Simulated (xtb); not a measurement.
xtb was given this input:
```
$ xtb mol.xyz --gfn 2 --opt --json

# file mol.xyz
5

Br     1.85214781    -0.39985846    -0.14709398
C     -0.01267881     0.01648443    -0.02202589
Br    -0.31498334     1.84689050    -0.41503742
Br    -0.58792785    -0.36443465     1.81049597
Br    -0.99711320    -1.10617767    -1.22134212
```

**Question.** What is the computed total energy at the end of the optimisation (GFN2-xTB (xtb 6.7.1))?

**Answer.** -18.429102 Ha

**Question.** Predict the HOMO-LUMO gap from GFN2-xTB.

**Answer.** 3.30 eV
